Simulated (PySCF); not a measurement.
Au (SMILES [Au+]), charge +1, singlet (core potentials on Au).

Input for PySCF:
```python
from pyscf import gto, scf, dft

mol = gto.Mole()
mol.atom = '''
    Au    0.000000    0.000000    0.000000
'''
mol.basis = 'def2-svp'
mol.ecp = {'Au': 'def2-svp'}
mol.charge = 1
mol.spin = 0
mol.verbose = 4
mol.build()

mf = dft.RKS(mol)
mf.xc = 'mn15'
mf.kernel()
mf.analyze()
```

Q: What is the computed HOMO-LUMO gap (MN15/def2-SVP in PySCF)?

A: 6.30 eV

Q: Predict the HOMO energy from MN15/def2-SVP.

A: -17.76 eV

Q: What is the computed number of basis functions (MN15/def2-SVP)?

A: 32
